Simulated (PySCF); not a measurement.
**Two-component Hartree-Fock for Es⁶⁴⁺ (einsteinium, charge +64)**

Start: [Ar] 3d10 4s2 4p5; 4p1/2 filled at m_j = +1/2; 4p3/2 filled at m_j = -3/2, -1/2, +1/2, +3/2. Calculated with PySCF 2.14 in an uncontracted even-tempered set (15 s from 12 bohr⁻², ratio 2.8; 14 p from 16 bohr⁻², ratio 2.8; 8 d from 28 bohr⁻², ratio 2.8; 4 f from 67 bohr⁻², ratio 3): generalised Hartree-Fock with the X2C-1e Hamiltonian and a Gaussian nucleus; one run each with spin-orbit coupling (SO) screened by Boettger's factors, then bare. This is a chosen level, not necessarily the ground level.

```tsv
spinor shell	electrons	ε, screened SO (eV)	ε, bare SO (eV)	weight of nominal j (bare SO)	rms radius, bare SO (bohr)
1s1/2	2	-143223.3	-143216.8	1.000	0.0136
2s1/2	2	-30935.8	-30933.7	1.000	0.0551
2p1/2	2	-30028.9	-30150.4	1.000	0.0456
2p3/2	4	-24474.5	-24447.7	1.000	0.0563
3s1/2	2	-10841.9	-10841.3	1.000	0.140
3p1/2	2	-10440.5	-10469.4	1.000	0.132
3p3/2	4	-9073.9	-9067.2	1.000	0.151
3d3/2	4	-8483.0	-8502.3	1.000	0.129
3d5/2	6	-8215.5	-8204.0	1.000	0.135
4s1/2	2	-5156.2	-5156.0	1.000	0.292
4p1/2	1	-4995.7	-5005.3	1.000	0.281
4p3/2	4	-4533.5	-4531.2	1.000	0.304
```

```csv
quantity,screened SO,bare SO
E (hartree),-30392.09810,-30399.16233
M_J,1/2,1/2
⟨J²⟩,0.750,0.750
⟨L²⟩,2.243,2.257
⟨S²⟩,0.992,1.007
```

Each row is a mean over spinors that exchange with the open shell spreads, by up to 11.562 eV (3p1/2).

Breit and QED terms are absent; they matter most for the inner s and p1/2 levels.

Densities and radii are taken from the X2C orbitals without a picture-change correction, which distorts them close to the nucleus.
